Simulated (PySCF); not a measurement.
Isomers of C7H10O2, mass 126.068 u with the commonest isotopes. Theory: PBE0/pcSseg-1 in PySCF (dipole) on a GFN2-xTB geometry, gas phase. One conformer each, none proved a minimum here; rigid rotors.

Question: Order these by rotational constant B, largest first.
A. `[CH:1]#[C:2][C:3](=[O:4])[C@@H:5]([CH3:6])[O:7][CH2:8][CH3:9]` with C2–C3–C5–C6 -83°, C3–C5–O7–C8 69°, C5–O7–C8–C9 179°
B. `[CH2:1]=[CH:2][C@H:3]1[O:4][CH2:5][C:6]12[CH2:7][O:8][CH2:9]2` with C1–C2–C3–O4 148°
C. `[CH2:1]=[CH:2][C:3](=[CH2:4])[C@H:5]([CH:6]=[O:7])[O:8][CH3:9]` with C1–C2–C3–C4 -169°, C2–C3–C5–C6 -89°, C3–C5–C6–O7 82°, C3–C5–O8–C9 -75°
D. `[CH3:1][CH2:2][O:3][C:4]1=[CH:5][O:6][CH:7]=[CH:8][CH2:9]1` with C1–C2–O3–C4 180°, C2–O3–C4–C5 0°
E. `[CH3:1][O:2][CH2:3][C@@:4]1([CH3:5])[CH:6]=[CH:7][C:8]1=[O:9]` with C1–O2–C3–C4 -173°, O2–C3–C4–C5 -178°
F. `[CH3:1][O:2][C@@H:3]1[CH2:4][CH2:5][CH:6]=[CH:7][C:8]1=[O:9]` with C1–O2–C3–C4 -169°, O2–C3–C4–C5 -60°, C3–C4–C5–C6 -49°, C4–C5–C6–C7 19°, C6–C7–C8–O9 -174°
G. `[CH:1]#[C:2][CH2:3][C@H:4]1[CH2:5][CH2:6][O:7][CH2:8][O:9]1` with C2–C3–C4–C5 69°, C3–C4–C5–C6 173°, C4–C5–C6–O7 -54°, C5–C6–O7–C8 57°, C6–O7–C8–O9 -60°
H. `[CH3:1][C:2]([CH3:3])([CH3:4])[C:5]#[C:6][C:7](=[O:8])[OH:9]` with C6–C7–O9–H 180°

Answer: F (1638 MHz), B (1486 MHz), C (1397 MHz), E (1283 MHz), A (1208 MHz), G (972.8 MHz), D (910.5 MHz), H (727.5 MHz).

Question: Order these by rotational constant C, largest first.
A. `[CH3:1][O:2][CH2:3][C@@:4]1([CH3:5])[CH:6]=[CH:7][C:8]1=[O:9]` with C1–O2–C3–C4 -173°, O2–C3–C4–C5 -178°
B. `[CH3:1][O:2][C@@H:3]1[CH2:4][CH2:5][CH:6]=[CH:7][C:8]1=[O:9]` with C1–O2–C3–C4 -169°, O2–C3–C4–C5 -60°, C3–C4–C5–C6 -49°, C4–C5–C6–C7 19°, C6–C7–C8–O9 -174°
C. `[CH:1]#[C:2][CH2:3][C@H:4]1[CH2:5][CH2:6][O:7][CH2:8][O:9]1` with C2–C3–C4–C5 69°, C3–C4–C5–C6 173°, C4–C5–C6–O7 -54°, C5–C6–O7–C8 57°, C6–O7–C8–O9 -60°
D. `[CH:1]#[C:2][C:3](=[O:4])[C@@H:5]([CH3:6])[O:7][CH2:8][CH3:9]` with C2–C3–C5–C6 -83°, C3–C5–O7–C8 69°, C5–O7–C8–C9 179°
E. `[CH2:1]=[CH:2][C@H:3]1[O:4][CH2:5][C:6]12[CH2:7][O:8][CH2:9]2` with C1–C2–C3–O4 148°
F. `[CH3:1][C:2]([CH3:3])([CH3:4])[C:5]#[C:6][C:7](=[O:8])[OH:9]` with C6–C7–O9–H 180°
G. `[CH3:1][CH2:2][O:3][C:4]1=[CH:5][O:6][CH:7]=[CH:8][CH2:9]1` with C1–C2–O3–C4 180°, C2–O3–C4–C5 0°

Answer: B (1207 MHz), A (1171 MHz), E (1082 MHz), D (1002 MHz), C (830.6 MHz), G (769.3 MHz), F (686.5 MHz).

Question: Order these by radius of gyration √(Σ m r²/M), smallest first.
A. `[CH3:1][CH2:2][O:3][C:4]1=[CH:5][O:6][CH:7]=[CH:8][CH2:9]1` with C1–C2–O3–C4 180°, C2–O3–C4–C5 0°
B. `[CH3:1][C:2]([CH3:3])([CH3:4])[C:5]#[C:6][C:7](=[O:8])[OH:9]` with C6–C7–O9–H 180°
C. `[CH:1]#[C:2][C:3](=[O:4])[C@@H:5]([CH3:6])[O:7][CH2:8][CH3:9]` with C2–C3–C5–C6 -83°, C3–C5–O7–C8 69°, C5–O7–C8–C9 179°
D. `[CH2:1]=[CH:2][C:3](=[CH2:4])[C@H:5]([CH:6]=[O:7])[O:8][CH3:9]` with C1–C2–C3–C4 -169°, C2–C3–C5–C6 -89°, C3–C5–C6–O7 82°, C3–C5–O8–C9 -75°
E. `[CH2:1]=[CH:2][C@H:3]1[O:4][CH2:5][C:6]12[CH2:7][O:8][CH2:9]2` with C1–C2–C3–O4 148°
F. `[CH:1]#[C:2][CH2:3][C@H:4]1[CH2:5][CH2:6][O:7][CH2:8][O:9]1` with C2–C3–C4–C5 69°, C3–C4–C5–C6 173°, C4–C5–C6–O7 -54°, C5–C6–O7–C8 57°, C6–O7–C8–O9 -60°
G. `[CH3:1][O:2][C@@H:3]1[CH2:4][CH2:5][CH:6]=[CH:7][C:8]1=[O:9]` with C1–O2–C3–C4 -169°, O2–C3–C4–C5 -60°, C3–C4–C5–C6 -49°, C4–C5–C6–C7 19°, C6–C7–C8–O9 -174°

Answer: G (1.944 Å), E (2.015 Å), D (2.083 Å), C (2.157 Å), F (2.231 Å), A (2.291 Å), B (2.506 Å).

```json
{"SMILES": "CO[C@@H]1CCC=CC1=O", "point group": "C1", "Ia (u·Å²)": "225.98", "Ib (u·Å²)": "308.46", "Ic (u·Å²)": "418.66", "κ": "-0.16", "μa (D)": "1.75", "μb (D)": "2.02", "μc (D)": "0.36"}
{"SMILES": "C=C[C@H]1OCC12COC2", "point group": "C1", "Ia (u·Å²)": "217.14", "Ib (u·Å²)": "340.12", "Ic (u·Å²)": "466.92", "κ": "-0.35", "μa (D)": "0.12", "μb (D)": "0.13", "μc (D)": "0.06"}
{"SMILES": "C=CC(=C)[C@H](C=O)OC", "point group": "C1", "Ia (u·Å²)": "260.14", "Ib (u·Å²)": "361.67", "Ic (u·Å²)": "472.08", "κ": "-0.25", "μa (D)": "1.70", "μb (D)": "2.37", "μc (D)": "0.59"}
{"SMILES": "C#CC(=O)[C@@H](C)OCC", "point group": "C1", "Ia (u·Å²)": "250.75", "Ib (u·Å²)": "418.29", "Ic (u·Å²)": "504.47", "κ": "-0.59", "μa (D)": "1.87", "μb (D)": "0.67", "μc (D)": "1.26"}
{"SMILES": "CC(C)(C)C#CC(=O)O", "point group": "C1", "Ia (u·Å²)": "152.23", "Ib (u·Å²)": "694.71", "Ic (u·Å²)": "736.18", "κ": "-0.97", "μa (D)": "2.15", "μb (D)": "1.52", "μc (D)": "0.02"}
{"SMILES": "CCOC1=COC=CC1", "point group": "Cs", "Ia (u·Å²)": "111.34", "Ib (u·Å²)": "555.04", "Ic (u·Å²)": "656.92", "κ": "-0.93", "μa (D)": "1.07", "μb (D)": "0.01", "μc (D)": "0.00"}
{"SMILES": "C#CC[C@H]1CCOCO1", "point group": "C1", "Ia (u·Å²)": "127.04", "Ib (u·Å²)": "519.52", "Ic (u·Å²)": "608.44", "κ": "-0.91", "μa (D)": "0.65", "μb (D)": "0.96", "μc (D)": "0.92"}
{"SMILES": "COC[C@@]1(C)C=CC1=O", "point group": "C1", "Ia (u·Å²)": "218.37", "Ib (u·Å²)": "393.88", "Ic (u·Å²)": "431.71", "κ": "-0.80", "μa (D)": "1.43", "μb (D)": "2.72", "μc (D)": "1.76"}
```

Time and hardware: 8 timed runs behind this (PBE0/pcSseg-1 NMR shielding; inputs of 19 atoms) took 25 to 44 s of wall time each (median 37 s), on one thread of various Arm Neoverse and Intel Xeon processors (where recorded). Some hosts were shared with other jobs, which can slow a run.
